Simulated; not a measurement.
Isoelectronic series with 69 electrons, each ion in its NIST ground configuration. All-electron calculation, Dirac Kohn-Sham, PBE, spin-unpolarised, spherical densities, finite nucleus; open shells are shared between the two j in proportion to 2j + 1; Fermi nuclear charge, rms radius of each element as measured or else 0.836 A^(1/3) + 0.57 fm. Program: a radial shooting solver on a logarithmic mesh with Libxc functionals. Total energies (hartree) and mean radii <r> (bohr) (* marks an orbital that is empty in some or all of the ions):

| ion | configuration | E (hartree) | 6p1/2* | 5d5/2* | 5d3/2* | 4f7/2 | 6s1/2* | 4f5/2 | 5p3/2 |
|---|---|---|---|---|---|---|---|---|---|
| Yb+ | [Xe] 4f14 6s1 | -14074.0432 | 4.479 | 2.857 | 2.750 | 0.7973 | 3.545 | 0.7742 | 1.484 |
| Lu2+ | [Xe] 4f14 6s1 | -14578.4815 | 3.647 | 2.207 | 2.147 | 0.7264 | 3.061 | 0.7115 | 1.412 |
| Hf3+ | [Xe] 4f14 5d1 | -15093.9964 | 3.219 | 1.960 | 1.913 | 0.6792 | 2.783 | 0.6672 | 1.354 |
| Ta4+ | [Xe] 4f14 5d1 | -15620.5851 | 2.862 | 1.752 | 1.714 | 0.6397 | 2.531 | 0.6295 | 1.291 |
| W5+ | [Xe] 4f14 5d1 | -16158.2829 | 2.598 | 1.604 | 1.571 | 0.6069 | 2.334 | 0.5979 | 1.234 |
| Re6+ | [Xe] 4f14 5d1 | -16707.1898 | 2.392 | 1.489 | 1.459 | 0.5787 | 2.175 | 0.5706 | 1.182 |
| Os7+ | [Xe] 4f14 5d1 | -17267.3534 | 2.225 | 1.395 | 1.368 | 0.5541 | 2.041 | 0.5466 | 1.135 |
| Ir8+ | [Xe] 4f14 5d1 | -17838.9601 | 2.085 | 1.317 | 1.292 | 0.5322 | 1.927 | 0.5251 | 1.092 |
| Pt9+ | [Xe] 4f14 5d1 | -18422.0347 | 1.965 | 1.249 | 1.226 | 0.5125 | 1.828 | 0.5058 | 1.053 |
| Au10+ | [Xe] 4f14 5d1 | -19016.7417 | 1.862 | 1.190 | 1.168 | 0.4947 | 1.740 | 0.4883 | 1.016 |
| Hg11+ | [Xe] 4f14 5d1 | -19623.1638 | 1.770 | 1.138 | 1.117 | 0.4783 | 1.662 | 0.4722 | 0.9828 |
| Tl12+ | [Xe] 4f14 5d1 | -20241.4755 | 1.689 | 1.091 | 1.071 | 0.4633 | 1.592 | 0.4574 | 0.9517 |
| Pb13+ | [Xe] 4f14 5d1 | -20871.7665 | 1.616 | 1.049 | 1.029 | 0.4494 | 1.528 | 0.4436 | 0.9228 |
| Bi14+ | [Xe] 4f14 5d1 | -21514.2087 | 1.549 | 1.010 | 0.9912 | 0.4365 | 1.470 | 0.4309 | 0.8957 |
| Po15+ | [Xe] 4f14 5d1 | -22168.8969 | 1.489 | 0.9752 | 0.9565 | 0.4245 | 1.417 | 0.4189 | 0.8703 |
| At16+ | [Xe] 4f14 5d1 | -22836.1720 | 1.434 | 0.9427 | 0.9246 | 0.4132 | 1.368 | 0.4078 | 0.8465 |
| Rn17+ | [Xe] 4f14 5d1 | -23515.6341 | 1.383 | 0.9128 | 0.8950 | 0.4026 | 1.322 | 0.3973 | 0.8241 |

5d5/2 drops below 6s1/2 between Lu2+ and Hf3+. 5d3/2 drops below 6s1/2 between Lu2+ and Hf3+. 4f7/2 drops below 6s1/2 between Yb+ and Lu2+. 4f7/2 drops below 5p3/2 between W5+ and Re6+.

Time and hardware: 17 timed runs behind this needed 0.15 to 2.9 s of wall time each (median 0.16 s), on one thread of Arm Neoverse V2. The hosts were shared with other jobs, which can slow a run.
